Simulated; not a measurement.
Coulomb parameter of the 6d shell of the hassium ion Hs2+ in the model configuration [Rn] 5f14 6d3 7s1 7p2, as a second difference U = [E(n + 0.5) + E(n - 0.5) - 2 E(n)] / (0.5)^2 with all orbitals relaxed. "Bare": the charge of the atom changes with n. "Screened": the 7p shell takes up the change at fixed total charge, which measures U(6d,6d) + U(7p,7p) - 2 U(6d,7p). Calculated with a radial shooting solver on a logarithmic mesh with Libxc functionals: scalar-relativistic Kohn-Sham, r2SCAN, spin-unpolarised, spherical densities, finite nucleus; meta-GGA in the generalised Kohn-Sham scheme; Fermi nuclear charge, rms radius 5.97 fm (estimated from 0.836 A^(1/3) + 0.57 fm).

| case | configuration | E - E(n) (eV) |
|---|---|---|
| start | [Rn] 5f14 6d3 7s1 7p2 | 0.000 |
| bare +0.5 | [Rn] 5f14 6d3.5 7s1 7p2 | -13.167 |
| bare -0.5 | [Rn] 5f14 6d2.5 7s1 7p2 | 15.841 |
| screened +0.5 | [Rn] 5f14 6d3.5 7s1 7p1.5 | -5.956 |
| screened -0.5 | [Rn] 5f14 6d2.5 7s1 7p2.5 | 6.298 |

U(bare) = 10.699 eV, U(screened by 7p) = 1.368 eV, against the Slater integral F0(6d,6d) = 13.726 eV with frozen orbitals.

Run times: 5 timed runs behind this took 0.2 s of wall time each, on one thread (processor not recorded).
